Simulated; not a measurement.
PBE exchange is replaced step by step with exact exchange (0 % is PBE, 25 % PBE0; no dispersion term), basis def2-SVP. System: ZrCp2(CN)2 (C12H10N2Zr). Total charge 0; singlet. Geometry: PBE-D4/def2-SVP.

Geometry of the singlet:

```xyz
25

Zr    0.2927    0.2373    0.1540
C    -2.0962    0.3252   -0.5853
C    -1.4697    1.4834   -1.1292
C    -1.0972    2.3351   -0.0430
C    -1.4930    1.7032    1.1699
C    -2.0975    0.4513    0.8377
H    -2.5148   -0.5106   -1.1590
H    -1.2910    1.6882   -2.1922
H    -0.5812    3.2982   -0.1328
H    -1.3460    2.0972    2.1816
H    -2.5044   -0.2736    1.5542
C    -0.0965   -2.2042   -0.1195
C     0.9994   -2.1037    0.7847
C     2.1004   -1.5306    0.0796
C     1.6976   -1.3057   -1.2694
C     0.3341   -1.7051   -1.3925
H    -1.0857   -2.6179    0.1123
H     0.9965   -2.3910    1.8424
H     3.0807   -1.2879    0.5082
H     2.3211   -0.8798   -2.0633
H    -0.2647   -1.6689   -2.3111
C     1.6493    1.6011   -0.9992
N     2.3692    2.3360   -1.5776
C     0.8789    0.4105    2.3120
N     1.2182    0.5124    3.4377
```

In the def2 sets Zr takes a core potential; there is no spin–orbit coupling.

```
exact exchange (%)  HOMO (eV)  LUMO (eV)  gap (eV)
                 0      -6.77      -3.67      3.10
                 5      -6.99      -3.52      3.47
                10      -7.20      -3.37      3.84
                15      -7.42      -3.22      4.20
                25      -7.85      -2.91      4.94
                50      -8.93      -2.12      6.80
```

(1) Fit a straight line to the column «gap (eV)» against the share of exact exchange and predict its value at 35 %.

## Answers

(1) With x = exact exchange (%) and y = gap (eV): mean x = 17.5, mean y = 4.392; Σ(x − x̄)(y − ȳ) = 121.1, Σ(x − x̄)² = 1638; slope b = 0.07393, intercept a = ȳ − b·x̄ = 3.098. The residuals of the fitted rows reach 0.01. At x = 35 the line gives 3.098 + (0.07393 × 35) = 5.69; the run gave 5.69, the same within rounding.

Cost: 7 timed runs behind this (inputs of 25 atoms) took 2.8 to 7.5 s of wall time each (median 5.5 s), on one NVIDIA H100 GPU, with 2 threads of AMD EPYC 7R13. For example: PBE-D4/def2-SVP single point, 6 s. Launch command: `dft run in.yaml --threads 2 --pin off --events-out ev --progress --plain --max-ram 32768MiB --backend cuda --devices 0, --max-vram 18GiB`. The hosts and some GPUs were shared with other jobs. The program was a development build.
